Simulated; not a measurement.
Mo3+, 39 electrons, occupied as [Ar] 3d10 4s2 4p5 4d3 5p1 (not the ground configuration).

Method: Dirac Kohn-Sham, AM05, spin-unpolarised, spherical densities, point nucleus; open shells fill j = l - 1/2 first; computed with a radial shooting solver on a logarithmic mesh with Libxc functionals.

Energy parts (eV):
| part | energy |
|---|---|
| total | -109976.476 |
| kinetic | 114020.099 |
| electron-nucleus | -264287.251 |
| Hartree | 43508.221 |
| exchange-correlation | -3217.545 |

Orbitals (lengths in bohr, moments of r in powers of bohr; <r^-3> diverges for s and p1/2; r(90%) holds 90 % of the orbital's charge):
orbital  occ.  eigenvalue (eV)   <1/r>  r(90%)   <r^-3>      <r>
1s1/2       2        -19830.00   43.51  0.0631        -  0.03520
2s1/2       2        -2836.876   9.903   0.238        -   0.1535
2p1/2       2        -2614.228   9.883   0.214        -   0.1308
2p3/2       4        -2507.871   9.411   0.220     2393   0.1354
3s1/2       2        -516.8702   3.388   0.634        -   0.4291
3p1/2       2        -432.1495   3.290   0.641        -   0.4235
3p3/2       4        -414.5997   3.175   0.656    400.1   0.4340
3d3/2       4        -264.5456   2.989   0.660    58.46   0.4128
3d5/2       6        -261.2159   2.960   0.665    55.74   0.4163
4s1/2       2        -103.2144   1.263    1.57        -    1.085
4p1/2       2         -78.4139   1.153    1.72        -    1.172
4p3/2       3         -75.6999   1.122    1.76    62.12    1.199
4d3/2       3         -38.4030  0.8657    2.33    5.865    1.521
4d5/2       0         -38.0759  0.8589    2.34    5.582    1.531
4f5/2       0         -11.7673  0.3442    5.49  0.09781    3.543
4f7/2       0         -11.7646  0.3440    5.50  0.09744    3.544
5s1/2       0         -29.3443  0.5039    3.71        -    2.603
5p1/2       1         -23.1751  0.4409    4.23        -    2.958
5p3/2       0         -22.7223  0.4323    4.30    10.43    3.010

The highest occupied level is 5p1/2 at -23.175 eV. The configuration is held as typed, so some empty levels lie below it. Summed over all electrons, <r^2> = 32.58 bohr^2, which gives a Langevin (diamagnetic) susceptibility term of -25.8 x 10^-6 cm^3/mol. The density falls to 0.001 e/bohr^3 at r = 4.02 bohr.

The calculation behind this needed 0.19 s of wall time on one thread (processor not recorded).
